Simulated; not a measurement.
Species: the seaborgium ion Sg3+. Configuration: [Rn] 5f14 6d3. All-electron calculation, Dirac Kohn-Sham, PBE, spin-unpolarised, spherical densities, point nucleus; open shells fill j = l - 1/2 first. Program: a radial shooting solver on a logarithmic mesh with Libxc functionals.

Radial electron density D(r) = 4 pi r^2 rho(r):

r (bohr),D(r) (e/bohr)
0.0014,76.02
0.001913,101.0
0.002592,128.3
0.003542,155.5
0.004838,175.8
0.006557,182.5
0.008958,173.8
0.01224,158.4
0.01659,157.0
0.02266,182.2
0.03096,210.5
0.04195,200.9
0.05731,174.7
0.07768,195.6
0.1061,208.8
0.145,154.5
0.1965,153.2
0.2684,150.2
0.3667,79.46
0.497,62.73
0.679,53.93
0.9276,31.13
1.257,16.53
1.717,6.748
2.328,1.974
3.18,0.3761
4.344,0.03629
5.887,0.001173

D(r) has 5 maxima, at r = 0.00640, 0.0338, 0.0964, 0.231, 0.530 bohr, and minima at 0.0146, 0.0592, 0.167, 0.466 bohr, inside which lie 2.18, 10.63, 30.30, 63.76 electrons.

Run time: the run behind this took 0.18 s (wall time) on one thread (processor not recorded).
